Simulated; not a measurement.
Species: Po2+. Configuration: [Xe] 4f14 5d10 6s1 6p2 7s1 (not the ground configuration). Method: scalar-relativistic Kohn-Sham, BLYP, spin-polarised, spherical densities, finite nucleus; open shells are filled with parallel spins first (spin-orbit coupling, left out, can overturn this in heavy ions); Fermi nuclear charge, rms radius 5.5628 fm; computed with a radial shooting solver on a logarithmic mesh with Libxc functionals.

Local quantities along the radius. ELF = 1/(1 + alpha^2) is the electron localisation function; alpha = (tau - tau_W)/tau_unif compares the Pauli kinetic energy density with that of the uniform gas (summed over spins). tau is taken from the large components.

r (bohr),ELF,alpha
0.0007019,1.000,0.02032
0.0009665,1.000,0.02197
0.00132,0.999,0.02452
0.001818,0.999,0.02867
0.002504,0.999,0.03553
0.003421,0.998,0.04706
0.004711,0.995,0.06910
0.006488,0.987,0.1148
0.008935,0.953,0.2209
0.01221,0.815,0.4769
0.01681,0.484,1.032
0.02315,0.336,1.407
0.03163,0.527,0.9465
0.04355,0.735,0.6005
0.05998,0.629,0.7676
0.0826,0.353,1.355
0.1128,0.556,0.8930
0.1554,0.698,0.6583
0.214,0.324,1.445
0.2924,0.528,0.9450
0.4026,0.706,0.6446
0.5544,0.376,1.289
0.7635,0.484,1.032
1.043,0.667,0.7072
1.437,0.440,1.127
1.978,0.404,1.213
2.703,0.313,1.481
3.722,0.277,1.616
5.125,0.820,0.4688
7.058,0.970,0.1760
9.643,0.982,0.1366

On this mesh the ELF has minima near r = 0.023, 0.083, 0.21, 0.65, 1.7, 3.2 bohr, which separate the shells, and maxima near 0.044 (0.73), 0.16 (0.70), 0.40 (0.71), 1.0 (0.67), 2.3 (0.41).

The calculation behind this took 0.41 s of wall time on one thread (processor not recorded).
